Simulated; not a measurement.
Results of a calculation; reference values are marked as such.
Problem. Coulomb parameter of the 4f shell of the holmium ion Ho+ in the model configuration [Xe] 4f9.5 6s1 6p1.5, as a second difference U = [E(n + 0.5) + E(n - 0.5) - 2 E(n)] / (0.5)^2 with all orbitals relaxed. "Bare": the charge of the atom changes with n. "Screened": the 6p shell takes up the change at fixed total charge, which measures U(4f,4f) + U(6p,6p) - 2 U(4f,6p). Code: a radial shooting solver on a logarithmic mesh with Libxc functionals. Model: scalar-relativistic Kohn-Sham, LDA (Slater exchange, Perdew-Wang correlation), spin-unpolarised, spherical densities, point nucleus. Estimate both.

Solution. U(bare) = 17.633 eV, U(screened by 6p) = 9.854 eV, against the Slater integral F0(4f,4f) = 32.983 eV with frozen orbitals.

Timing: 5 timed runs behind this took 0.22 to 0.26 s of wall time each (median 0.23 s), on one thread (processor not recorded).
